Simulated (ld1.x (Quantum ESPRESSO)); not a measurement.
Configuration tests for potassium (ultrasoft)

potassium (K), ultrasoft, made with ld1.x (Quantum ESPRESSO) 7.5 (BP86, non-relativistic). Core [Ne], reference 3s2 3p6 4s1 4p0. Waves: 3s (bound): rcut 2.25, rcutus 2.55 bohr; 4s (bound): rcut 2.25, rcutus 2.55 bohr; 3p (bound): rcut 2.25, rcutus 2.80 bohr; 4p (bound, empty): rcut 2.25, rcutus 2.80 bohr; 3d channel at 0.15 Ry: rcut 2.20, rcutus 2.70 bohr; 3d channel at 0.95 Ry: rcut 2.20, rcutus 2.70 bohr. Local part: all-electron potential smoothed inside 2.40 bohr (lloc = -1). Core correction: a·sin(br)/r model core inside 2.10 bohr. Augmentation charge: PSQ, radius 2.00 bohr.

Energies are relative to the spin-unpolarised reference configuration 3s2 3p6 4s1 4p0; without spin polarisation the order of configurations can differ from experiment. Not all tests gave a result: 2 of 5 tests not solved or not reliable. Left out of the table: 3s1 3p6 4s1 4p0 (solver errors, printed error -487 eV); 3s2 3p5 4s1 4p0 (solver errors, printed error -444 eV).

Its overlap operator is not positive definite in a basis up to 400 Ry (lowest eigenvalue s -2896.71), so the file is unfit for use: the generalised eigenproblem breaks down once the basis is large enough, and its test numbers describe a broken file.

| valence configuration | charge | ΔE all-electron (eV) | error AE − PS (meV) |
| --- | --- | --- | --- |
| 3s2 3p6 4s0 4p0 | +1 | 4.317 | -0.1 |
| 3s2 3p6 4s0.5 4p0 | +0.5 | 1.697 | -1372 |
| 3s2 3p6 4s0 4p1 | 0 | 1.542 | -64 |

Levels in the configuration 3s2 3p6 4s0 4p0:

```tsv
level	all-electron (eV)	pseudo (eV)
3s	-41.202	-41.202
3p	-24.974	-24.972
```

These tests converged, but a pseudo level misses the all-electron one widely, so the file describes the atom poorly there or has found another state: 3s2 3p6 4s0.5 4p0: 4s by 2.2 eV (a node warning on the way).

The ghost test of this file was not conclusive.

Run time: the calculation behind this took 1.4 s on one thread (processor not recorded).
